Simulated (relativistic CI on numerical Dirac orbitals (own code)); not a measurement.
**Hs73+: q coefficients and field-shift factors**

Computed by Dirac-Coulomb-Breit CI, KLI orbitals optimised for each configuration, derivatives by finite differences, unscaled Slater integrals, QED left out (own radial code, finite nucleus).

Configuration list (outside the closed core [Ar] 3d10): 4s2 4p5, 4s2 4p4 4d, 4s 4p6, 4s2 4p3 4d2, 4s2 4p4 4f, 4s 4p5 4d, 4s2 4p3 4f2, 4s 4p5 4f. Levels of other configurations are missing.

With x = (α/α₀)² − 1 an excitation energy changes as ω = ω₀ + qx; K = 2q/ω₀ is the relative enhancement. Terms are leading LS components, so labels can repeat. The field-shift factor is F = δν/δ⟨r²⟩ for the transition from the lowest level.

Lowest level 4s2 4p5 2P°_3/2.

```
               Level  ω₀ (cm⁻¹)   q (cm⁻¹)  F (GHz/fm²)
   4s2 4p4 4d 2D_3/2    2287781     192700          348
   4s2 4p4 4d 4D_5/2    2338591     202600          348
   4s2 4p4 4d 4P_1/2    2344453     202300          312
   4s2 4p4 4d 2F_7/2    2351924     190700          340
   4s2 4p4 4d 2D_3/2    2480507     202900          353
   4s2 4p4 4d 2F_7/2    3415650  1.372e+06          586
   4s2 4p4 4d 4F_9/2    3425956   1.37e+06          582
   4s2 4p4 4d 2P_1/2    3503308  1.392e+06          460
   4s2 4p4 4d 2D_5/2    3616690  1.379e+06          609
   4s2 4p4 4d 2P_3/2    3704300  1.395e+06          591
   4s2 4p4 4d 2D_5/2    3751955  1.399e+06          566
 4s2 4p3 4d2 4F°_3/2    4611967     419600          624
 4s2 4p3 4d2 2F°_5/2    4666036     428300          603
 4s2 4p3 4d2 4D°_1/2    4667341     431400          563
 4s2 4p3 4d2 2G°_7/2    4671079     419500          640
 4s2 4p3 4d2 2P°_3/2    4800105     437600          626
 4s2 4p3 4d2 4G°_9/2    5724600   1.59e+06          883
 4s2 4p3 4d2 2F°_7/2    5746813  1.592e+06          865
 4s2 4p3 4d2 4D°_5/2    5808516  1.602e+06          875
 4s2 4p3 4d2 2F°_5/2    5822128  1.583e+06          838
 4s2 4p3 4d2 4P°_1/2    5826027  1.635e+06          751
 4s2 4p3 4d2 4D°_3/2    5828124  1.606e+06          790
4s2 4p3 4d2 2H°_11/2    5831489  1.595e+06          898
```

At this charge energies of transitions that change n are usually good to better than 1 %, and those within a shell (Δn = 0) to a few per cent.

Which transition from the lowest level has the largest |K|?

4s2 4p4 4d 2F_7/2 at 3415650 cm⁻¹, K = 0.803.
